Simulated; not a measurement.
Reactions of `C[N]([GeH3])[SiH2]F`.

Program: an electronic-structure code. Geometries: PBE0-D4/def2-TZVP. ΔE: electronic, gas phase. CCSD(T)/CBS is the MP2 limit (def2-TZVPP, def2-QZVPP) plus CCSD(T) − MP2 in def2-TZVPP, frozen cores. This one scheme is used for every species. Functionals use def2-TZVPP. For Ge outer-core shells are correlated without core-valence functions, which leaves a few kJ/mol of doubt a bond. Scalar relativity is left out up to krypton. One conformer a species, not always the lowest.

```csv
reaction,B2PLYP (eV),MP2/CBS(def2) (eV)
`C[N]([GeH3])[SiH2]F` + `F[SiH2][CH2][AlH2]` → `[AlH2][CH2][GeH3]` + `CN([SiH2]F)[SiH2]F`,-0.41,-0.42
`C[N]([GeH3])[SiH2]F` + `NB(O)F` → `NB(F)[O][GeH3]` + `CN[SiH2]F`,-0.36,-0.24
`C[N]([GeH3])[SiH2]F` + `O[SiH2]OP` → `F[SiH2]OP` + `C[N]([GeH3])[SiH2]O`,0.06,0.07
`C[N]([GeH3])[SiH2]F` + `F[Si]([SiH3])(Cl)Cl` → `F[Si](Cl)(Cl)[GeH3]` + `CN([SiH3])[SiH2]F`,-0.59,-0.61
`C[N]([GeH3])[SiH2]F` + `BO` → `B[O][GeH3]` + `CN[SiH2]F`,-0.22,-0.10
`C[N]([GeH3])[SiH2]F` + `BNC=C` → `B[N]([GeH3])C=C` + `CN[SiH2]F`,0.11,0.07
`C[N]([GeH3])[SiH2]F` + `BO[Si](O)(O)O` → `O[Si](O)(O)O[SiH2]F` + `B[N](C)[GeH3]`,-0.76,-0.75
`C[N]([GeH3])[SiH2]F` + `CC[SiH2]C` → `C[SiH2]C[SiH2]F` + `C[N](C)[GeH3]`,0.90,0.92
`C[N]([GeH3])[SiH2]F` + `B[SiH2]C` → `B[SiH2][CH2][GeH3]` + `CN[SiH2]F`,0.18,0.18
`C[N]([GeH3])[SiH2]F` + `O[SiH](F)F` → `F[SiH2]O[SiH](F)F` + `C[NH][GeH3]`,-0.48,-0.40
```

Task: Give the CCSD(T)/CBS values in the same order. (An estimate is asked.)

Result: the program gave: -0.42, -0.27, 0.07, -0.58, -0.13, 0.08, -0.75, 0.90, 0.17, -0.43 eV.

Largest T1 diagnostic: 0.014, for `BO`.

Wall-clock times of runs on species here (5 to 14 atoms): PBE0-D4/def2-TZVPP single point (28 runs), 0.65 to 20 s each on 2 to 4 threads, plus one NVIDIA H100 GPU for 5 of the runs; PBE0-D4/def2-TZVP vibrational analysis (20 runs), 13 s to 3.4 min each on 2 to 4 threads, plus one NVIDIA H100 GPU for 2 of the runs. They ran on various AMD EPYC, Arm Neoverse and Intel Xeon processors (where recorded). Some hosts and some GPUs were shared, so the times are rough. The program was a development build.
